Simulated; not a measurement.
Harmonic frequencies (cm⁻¹) at PBE0-D4/def2-TZVP from the program: 70, 99, 128, 173, 193, 258, 292, 411, 542, 605, 689, 725, 811, 854, 1074, 1157, 1287, 1381, 1450, 2226, 2437, 3006, 3095, 3861.

Each molecule was computed in one conformer, which needn't be the lowest.

Problem. Which molecule is it?
A. `OB1C[CH2][Zn][CH2]1`
B. `C[SiH2][AlH][CH2]Cl`
C. `FC(F)=NP`
D. `OC[SiH](Cl)[SeH]`

Solution. D.

Wall-clock times of runs on species here: PBE0-D4/def2-TZVP vibrational analysis (4 runs), 76 s to 3.7 min each. They ran on 2 to 4 threads of various AMD EPYC and Arm Neoverse processors, plus one NVIDIA H100 GPU for one of the runs. Shared hosts and GPUs; development build.
